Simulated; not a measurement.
Species: No52+. Configuration: [Kr] 4d10 4f4 (the NIST ground configuration). Calculated with a radial shooting solver on a logarithmic mesh with Libxc functionals: non-relativistic Kohn-Sham, LDA (Slater exchange, Perdew-Wang correlation), spin-unpolarised, spherical densities, point nucleus; relativity is left out, which matters for an element this heavy. Some entries of the table are withheld. Estimate them.

| orbital | occ. | eigenvalue (hartree) | <r^2> (bohr^2) | <1/r> (bohr^-1) |
|---|---|---|---|---|
| 1s | 2 | (1) | 0.0002933 | 101.4 |
| 2s | 2 | -900.6064 | (2) | (3) |
| 2p | 6 | -877.2663 | 0.003269 | 24.21 |
| 3s | 2 | -299.5836 | 0.02603 | 9.692 |
| 3p | 6 | -288.1497 | 0.02359 | 9.660 |
| 3d | 10 | -266.8594 | 0.01764 | 9.603 |
| 4s | 2 | -135.2278 | 0.1018 | 4.771 |
| 4p | 6 | -129.7968 | 0.09953 | 4.720 |
| 4d | 10 | -119.8590 | 0.09264 | 4.621 |
| 4f | 4 | (4) | 0.07517 | 4.461 |
| 5s | 0 | -76.83442 | 0.2970 | 2.766 |
| 5p | 0 | -74.16755 | 0.2993 | 2.729 |

Answer. 
(1) 1s eigenvalue (hartree): -4662.704
(2) 2s <r^2> (bohr^2): 0.004466
(3) 2s <1/r> (bohr^-1): 24.16
(4) 4f eigenvalue (hartree): -106.8804

Time and hardware: the run behind this needed 0.08 s (wall time) on one thread (processor not recorded).
